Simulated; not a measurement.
Molecule: CPt, charge 0, multiplicity 1. SMILES: [C][Pt]

Atoms: Pt1, C2. Bonds: Pt1-C2.

Optimised bond lengths (Å) and angles (degrees) at several levels: HF/def2-TZVP with the program; SVWN5/def2-TZVP with the program; PBE/def2-TZVP with the program.

```csv
coordinate,HF/def2-TZVP,SVWN5/def2-TZVP,PBE/def2-TZVP
Pt1-C2,(withheld),1.664,1.682
```

Task: What belongs in the gaps?

Result: 
- Pt1-C2, HF/def2-TZVP: 1.672
